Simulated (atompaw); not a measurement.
**An all-electron radial function and its pseudo partner (Es (Z = 99))**

Columns: radius, all-electron u(r) and pseudo u(r) of the 6s shell (level -72.77 eV) of einsteinium in the configuration [Xe] 4f14 5d10 5f11 6s2 6p6 6d0 7s0 7p0; PBE, scalar-relativistic, PAW (atompaw) scheme, atompaw 4.2.0.5.

```tsv
r (bohr)	all-electron	pseudo
0.115	-0.2395	0.1789
0.231	0.4100	0.3557
0.346	-0.1924	0.5236
0.462	-0.5947	0.6810
0.577	-0.3941	0.8205
0.692	0.0767	0.9383
0.808	0.5343	1.0298
0.923	0.8520	1.0887
1.038	1.0221	1.1122
1.154	1.0745	1.0985
1.269	1.0457	1.0490
1.385	0.9681	0.9681
1.500	0.8669	0.8669
1.615	0.7575	0.7575
1.731	0.6491	0.6491
1.846	0.5490	0.5490
1.962	0.4585	0.4585
2.077	0.3801	0.3801
2.192	0.3128	0.3128
2.308	0.2554	0.2554
2.423	0.2078	0.2078
2.538	0.1684	0.1684
2.654	0.1357	0.1357
2.769	0.1093	0.1093
2.885	0.0875	0.0875
3.000	0.0701	0.0701
```

(1) How many radial nodes do the two functions have?

(2) At about which radius was the pseudo-wave matched?

(3) Is the pseudo-wave norm-conserving?

## Answers

(1) The all-electron 6s function has n − l − 1 = 5 (the table is too coarse to show those close to the nucleus); the pseudo-wave has 0, since the states of the same l below it are removed with the core.

(2) 1.45 bohr, where the columns begin to agree (steps of 0.12 bohr).

(3) No, it belongs to a PAW set: the norm inside the radius is not constrained, and the difference is carried by the augmentation charge.

Run time: the atompaw run behind this took 16 s of wall time on one thread (processor not recorded).
